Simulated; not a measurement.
Computed with an electronic-structure code on PBE0-D4/def2-TZVP structures; ΔE is electronic, products minus reactants. CBS: MP2 limit from def2 TZ/QZ plus the TZ coupled-cluster correction, frozen cores. This one scheme is used for every species. DFT in def2-TZVPP. HSE06 is defined as in plane-wave codes. def2 core potentials past Kr. For In, Se outer-core shells are correlated without core-valence functions, which leaves a few kJ/mol of doubt a bond. Scalar relativity is left out up to krypton. Each species was taken in one conformer, which may not be the lowest.

Reaction (substitution at a C–C bond): `CC(=N)F` + `[F][In]([F])[SeH]` → `C[Se][In]([F])[F]` + `N=CF`

```tsv
level	ΔE (kcal/mol)	difference from CCSD(T)/CBS
PBE-D4	7.8	-0.3
BLYP-D4	6.7	-1.4
r2SCAN-D4	9.3	1.2
PBE0-D4	8.9	0.8
HSE06-D4	8.8	0.7
PBE	8.3	0.2
BLYP	7.4	-0.7
r2SCAN	9.4	1.3
PBE0	9.3	1.2
r2SCAN0	9.9	1.8
LC-ωPBE	10.4	2.3
HF/def2-SVP	12.1	4.0
CCSD/def2-SVP	11.7	3.6
CCSD(T)/def2-SVP	11.4	3.3
HF/def2-QZVPP	10.3	2.2
SCS-MP2/def2-QZVPP	7.5	-0.6
CCSD(T)/CBS	8.1	0
```

(1) What do rigid-rotor, harmonic-oscillator terms from PBE0-D4/def2-TZVP frequencies (298.15 K, 1 bar) make of the CCSD(T)/CBS value? (Estimate.)

Largest T1 diagnostic among the species: 0.015.

## Answers

(1) The program gave: ΔZPE = +1.1 kcal/mol, ΔH = +9.6 kcal/mol, ΔS = 16 J/(mol·K), ΔG = +8.5 kcal/mol. Modes under 50 cm⁻¹ make the entropy rough.

Leaving LDA and LC-ωPBE aside and taking each functional with its dispersion term where it has one, the values, not all of them listed here, spread over 3.5 kcal/mol, from BLYP-D4 to B97M-V. LDA lies +2.8 kcal/mol from PBE without D4. At CCSD(T), def2-SVP lies +3.3 kcal/mol from the extrapolated value and def2-TZVPP +0.1 kcal/mol. From BLYP to BHLYP (50 % exact exchange), in def2-TZVPP and without D4, ΔE moves by +2.3 kcal/mol.

CCSD(T)/CBS has its own doubt, a few kJ/mol and more with outer-core shells, so smaller differences from it don't rank the levels.

Wall times of runs on species here (5 to 8 atoms): BLYP-D4/def2-TZVPP single point (4 runs), 0.65 to 2.1 s each on 2 to 4 threads; r2SCAN-D4/def2-TZVPP single point (4 runs), 1.5 to 4.8 s each on 2 to 4 threads; MP2/def2-QZVPP single point (2 runs), 17 to 19 s each on 2 to 4 threads; CCSD(T)/def2-QZVPP single point (2 runs), 15 s to 5.7 min each on 2 threads, plus one NVIDIA H100 GPU for one of the runs. They ran on various AMD EPYC and Arm Neoverse processors. The hosts and some GPUs were shared, so the times are rough. The program was a development build.
